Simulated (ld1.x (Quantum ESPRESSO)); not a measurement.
## LDA (PZ) RRKJ dataset for gold (Au), scalar-relativistic all-electron reference.

- Element: gold
- Generator: ld1.x (Quantum ESPRESSO) 7.5
- Type: norm-conserving RRKJ (Kleinman–Bylander form)
- Functional: LDA (PZ)
- Relativity: scalar-relativistic
- Frozen core: [Kr] 4d10 4f14
- Valence charge: 19
- Reference configuration: 5s2 5p6 5d10 6s0 6p0 (charge +1)
- Partial waves: 5p (bound): rc 1.00 bohr; 5d (bound): rc 1.25 bohr; 5s (bound): rc 1.25 bohr
- Local potential: the s channel
- Core correction: a·sin(br)/r model core, default radius (core density twice the valence density)
- rho0: 0.001

All-electron outer shells of the reference configuration (LDA (PZ), scalar-relativistic, ld1.x):

| shell | level (eV) | outermost node (bohr) | outermost maximum (bohr) |
| --- | --- | --- | --- |
| 4d | -334.40 | 0.20 | 0.41 |
| 5s | -117.35 | 0.48 | 0.84 |
| 4f | -90.12 | – | 0.37 |
| 5p | -68.67 | 0.52 | 0.96 |
| 5d | -15.62 | 0.56 | 1.21 |
| 6s | -13.60 | 1.11 | 2.24 |
| 6p | -6.89 | 1.31 | 2.98 |

(1) Does this generation succeed?

## Answers

(1) No. ld1.x (Quantum ESPRESSO) 7.5 stopped with "compute_phi: phi has nodes before r_c": the RRKJ expansion in Bessel functions gave a pseudo-wave with a node inside its radius. Before that it printed "This function has    1 nodes for 0 < r <    1.006".

Timing: the run behind this lasted 0.62 s of wall time on one thread (processor not recorded).
